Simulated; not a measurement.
Consider the ligand exchange at a Ge–C bond: `C=[CH][GeH3]` + `BNC` → `B[N](C)[GeH3]` + ethylene.

Gas-phase electronic energies from the program, PBE0-D4/def2-TZVP geometries. CCSD(T)/CBS is the MP2 limit (def2-TZVPP, def2-QZVPP) plus CCSD(T) − MP2 in def2-TZVPP, frozen cores. This one scheme is used for every species. DFT in def2-TZVPP. B3LYP here is the variant with VWN-RPA as its local correlation; programs differ in this. HSE06 is defined as in plane-wave codes. For Ge outer-core shells are correlated without core-valence functions, which leaves a few kJ/mol of doubt a bond. Scalar relativity is left out up to krypton.

`C=[CH][GeH3]`:

Cartesian coordinates in Å:
```
C 1.179 0.582 0.871
C -0.116 0.412 0.633
Ge -0.791 -0.587 -0.884
H 1.943 0.167 0.219
H 1.536 1.146 1.728
H -0.837 0.851 1.320
H -1.644 -1.777 -0.413
H 0.405 -1.103 -1.702
H -1.674 0.308 -1.772
```

`BNC`:

Cartesian coordinates in Å:
```
B 0.355 -1.363 0.009
N -0.400 -0.230 0.251
C -0.076 1.126 -0.126
H 1.398 -1.252 -0.572
H -0.055 -2.422 0.388
H -1.278 -0.319 0.739
H 0.882 1.130 -0.646
H -0.832 1.550 -0.794
H 0.006 1.778 0.750
```

`B[N](C)[GeH3]`:

Cartesian coordinates in Å:
```
B 0.308 1.604 0.290
N 0.161 0.247 0.032
C 1.287 -0.622 -0.264
Ge -1.505 -0.583 0.044
H -0.662 2.268 0.528
H 1.406 2.088 0.269
H 2.212 -0.044 -0.248
H 1.186 -1.083 -1.252
H 1.373 -1.429 0.472
H -1.733 -1.215 -1.341
H -2.563 0.471 0.368
H -1.472 -1.702 1.102
```

`C=C`:

```xyz
6

C     0.342   -0.566   -0.003
C    -0.342    0.566    0.003
H     1.261   -0.674   -0.569
H     0.012   -1.434    0.559
H    -1.261    0.674    0.569
H    -0.012    1.434   -0.559
```

(1) Is it downhill or uphill in electronic energy at CCSD(T)/CBS, and by how much? (Best estimate.)

(2) What do these levels give: B97M-V, B3LYP-D4, r2SCANh-D4, ωB97X-V, BLYP, r2SCAN, B3LYP, HSE06, HF/def2-SVP, MP2/def2-SVP, CCSD(T)/def2-TZVPP, HF/def2-QZVPP? (An estimate is asked.)

Largest T1 diagnostic among the species: 0.013.

Answers

(1) Computed: Downhill: ΔE = -2.8 kcal/mol.

(2) The calculation gave: B97M-V -2.4, B3LYP-D4 -2.4, r2SCANh-D4 -1.8, ωB97X-V -2.3, BLYP -0.9, r2SCAN -1.6, B3LYP -1.2, HSE06 -0.6, HF/def2-SVP -1.8, MP2/def2-SVP -3.0, CCSD(T)/def2-TZVPP -3.2, HF/def2-QZVPP -2.7 kcal/mol.

The D4 term adds −1.1 kcal/mol with B3LYP and −0.6 kcal/mol with PBE0; it sums over pairs of atoms, weighted by their polarisabilities, and B3LYP, whose exchange is more repulsive, gets the larger term. Leaving LDA and LC-ωPBE aside and taking each functional with its dispersion term where it has one, the values, not all of them listed here, spread over 1.8 kcal/mol, from BHLYP-D4 to PBE-D4.

Wall times of runs on species here (6 to 12 atoms): LC-wPBE/def2-TZVPP single point (3 runs), 0.65 to 4 s each on 2 to 4 threads; BHLYP-D4/def2-TZVPP single point (4 runs), 0.7 to 4.5 s each on 2 to 4 threads; B3LYP-D4/def2-TZVPP single point (4 runs), 0.85 to 6.5 s each on 2 to 4 threads; wB97X-V/def2-TZVPP single point (4 runs), 1.5 to 11 s each on 2 to 4 threads; B97M-V/def2-TZVPP single point (4 runs), 1.6 to 12 s each on 2 to 4 threads; PBE0-D4/def2-TZVP vibrational analysis (4 runs), 12 s to 2 min each on 2 to 4 threads, plus one NVIDIA H100 GPU for one of the runs. They ran on AMD EPYC 7R13 or Arm Neoverse V2 (where recorded). Some hosts and some GPUs were shared, so the times are rough. The program was a development build.
